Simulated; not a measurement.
InH2(iPr) (C3H9In). The state is a triplet with charge 0. Geometry PBE0-D4/def2-SVP, that of the neutral singlet.

```csv
atom,x (Å),y (Å),z (Å)
In1,-0.469,0.259,1.949
H2,-1.944,0.502,2.840
H3,1.051,0.282,2.806
C4,-0.417,-0.060,-0.224
C5,0.335,-1.342,-0.564
C6,0.196,1.153,-0.917
H7,-1.466,-0.162,-0.548
H8,-0.136,-2.239,-0.131
H9,1.379,-1.315,-0.209
H10,0.376,-1.500,-1.659
H11,0.236,1.005,-2.013
H12,-0.376,2.079,-0.741
H13,1.234,1.337,-0.588
```

In the def2 sets In takes a core potential; there is no spin–orbit coupling. At PBE0-D4/def2-TZVP a singlet of charge 0 lies 3.62 eV below the triplet at the same geometry.

**Question.** Estimate the α-spin orbital energies around the gap (eV) with PBE-D4/def2-TZVP, r2SCAN-D4/def2-TZVP, PBE0-D4/def2-TZVP.

**Answer.** 
```csv
orbital,PBE-D4/def2-TZVP,r2SCAN-D4/def2-TZVP,PBE0-D4/def2-TZVP
HOMO−5,-9.87,-10.24,-11.30
HOMO−4,-9.30,-9.66,-10.81
HOMO−3,-9.26,-9.63,-10.76
HOMO−2,-7.27,-7.68,-8.62
HOMO−1,-6.86,-7.07,-7.94
HOMO,-2.55,-2.76,-3.25
LUMO,-1.28,-1.14,-0.54
LUMO+1,-0.11,0.45,0.69
LUMO+2,0.32,0.87,0.96
LUMO+3,0.75,1.29,1.38
LUMO+4,1.08,1.75,1.76
LUMO+5,1.24,1.83,2.04
β HOMO,-6.53,-6.76,-7.55
β LUMO,-6.18,-5.90,-5.35
```

Wall-clock times with 13 atoms in the input: PBE-D4/def2-TZVP single point, 3.5 s; PBE0-D4/def2-TZVP single point, 6.5 s; r2SCAN-D4/def2-TZVP single point, 8 s. They ran on 4 threads of Arm Neoverse V2. The times give a sense of scale, and aren't a controlled comparison. The hosts were shared, so the times are rough. The program was a development build.
